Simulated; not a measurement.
Molecule: hydrogen fluoride with 1 CH3OH, CH5FO, charge 0, multiplicity 1. SMILES: OC.F
Geometry from a B3LYP-D3(BJ)/def2-TZVP optimisation:
```xyz
8

F      0.0272    -1.7417     0.8145
H     -0.2712    -0.9032     0.4831
C      0.5842     1.2305    -0.5789
O     -0.6190     0.5612    -0.1790
H      1.0934     0.6914    -1.3810
H      1.2289     1.2540     0.2963
H      0.3720     2.2536    -0.8952
H     -1.2218     0.5067    -0.9281
```

Quantity: vertical triplet-singlet gap (E(triplet) - E(singlet); each state is the SCF solution reached for its spin), in kcal/mol. Valence correlation only, unless marked. Open shells are spin-unrestricted. No spin-orbit coupling. No relativistic terms. CBS(X,Y): correlation extrapolated as X^-3; Hartree-Fock from the larger set. The bracket is a focal-point correction in the basis named.

RI-MP2/CBS(aug-cc-pVTZ,aug-cc-pVQZ)+[CCSD(T)-MP2]/aug-cc-pVTZ gives 171.4 kcal/mol.

Question: Another calculation gave 156.8 kcal/mol. Which level was it?
A) SVWN5/def2-TZVPD
B) B2PLYP/def2-TZVPD
C) wB97X-V/def2-TZVPD
D) B3LYP/def2-TZVPD

Answer: A, SVWN5/def2-TZVPD. The others give 162.5 (B3LYP), 170.7 (wB97X-V), 168.1 (B2PLYP) kcal/mol.
